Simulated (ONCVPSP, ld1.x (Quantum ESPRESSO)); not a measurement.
**Hardness and transferability of assorted potentials**

Generated with ld1.x 7.5 (TM, RRKJ, ultrasoft, PAW), atompaw 4.2 or ONCVPSP 4.0.1. The cutoff is in Ry: for ld1.x and atompaw files where the sum of valence levels is converged to 10 mRy in a Bessel basis, for ONCV files where the hardest occupied wave has 1 mHa per electron of residual kinetic energy. The error is the largest all-electron minus pseudo excitation energy over each file’s own four to seven test configurations (ionisations up to +4, promotions, holes and added fractions of an electron), all of which were solved. The labels leave out finer settings (local radius, basis sizes, second energies), which also bear on the numbers. Spin-polarised tests are not counted. The rows are a selection from randomly drawn settings: files with unsolved tests, undetermined cutoffs or missed reference levels are left out.

A true bound ghost makes a file unfit for plane-wave use even where its test errors are small: the radial tests pick states by their node count and pass the ghost by.

```csv
element,potential,cutoff (Ry),largest error (meV),bound ghosts
N,"ONCV, PBE, scalar-relativistic, rc 0.70/1.50/1.20 (spd), local smoothed, core correction yes, reference 2s2 2p3, qcut 8.1/11.2/7.4, projectors 1/1/2",65,+416,none
N,"ONCV, LDA (Perdew-Zunger), scalar-relativistic, rc 0.75/1.40/1.35 (spd), local smoothed, core correction yes, reference 2s2 2p2, qcut 8.1/11.6/6.5, projectors 2/2/2",73,+550,none
Mn,"ONCV, PBEsol, scalar-relativistic, rc 1.78/1.18/2.30 (spd), local smoothed, core correction yes, reference 3s2 3p6 3d5 4s2, qcut 7.4/8.5/9.9, projectors 2/2/2",58,+109,none
Se,"ONCV, PBE, scalar-relativistic, rc 0.75/1.20/0.75 (spd), local smoothed, core correction yes, reference 3s2 3p6 3d10 4s2 4p4, qcut 17.1/12.6/20, projectors 2/3/3",335,-8.8,none
Sb,"TM, PBE, scalar-relativistic, rc 1.40/1.70/1.50 (spd), local s, core correction yes, reference 5s2 5p2",55,-69,"p, d"
Re,"ONCV, PBE, scalar-relativistic, rc 1.85/1.30/1.60/1.00 (spdf), local smoothed, core correction yes, reference 4f14 5s2 5p6 5d6 6s1, qcut 5.4/6.8/6.1/17, projectors 2/2/3/2",258,-10,s
Cm,"ONCV, PBEsol, scalar-relativistic, rc 2.20/2.95/4.00/1.75 (spdf), local smoothed, core correction yes, reference 5f7 6s2 6p6 6d1 7s1.75 7p0.25, qcut 5.1/4.3/3.3/9.6, projectors 2/2/2/3",76,+19,none
Md,"ONCV, LDA (Perdew-Wang 92), non-relativistic, rc 2.05/1.85/3.65 (spd), local smoothed, core correction yes, reference 6s2 6p6 6d1 7s2, qcut 5.7/5.3/4.5, projectors 2/3/1",35,-35,none
```

Problem. Fill in the row for V: ONCV, PW91, scalar-relativistic, rc 1.00/1.55/2.74 (spd), local smoothed, core correction yes, reference 3s2 3p6 3d3, qcut 6.9/8.9/5.8, projectors 2/2/2.

Solution. cutoff 295 Ry, largest error +612 meV, bound ghosts: none.

Time and hardware: 9 timed runs behind this took 3.1 to 13 s of wall time each (median 6.4 s), on one thread (processor not recorded).
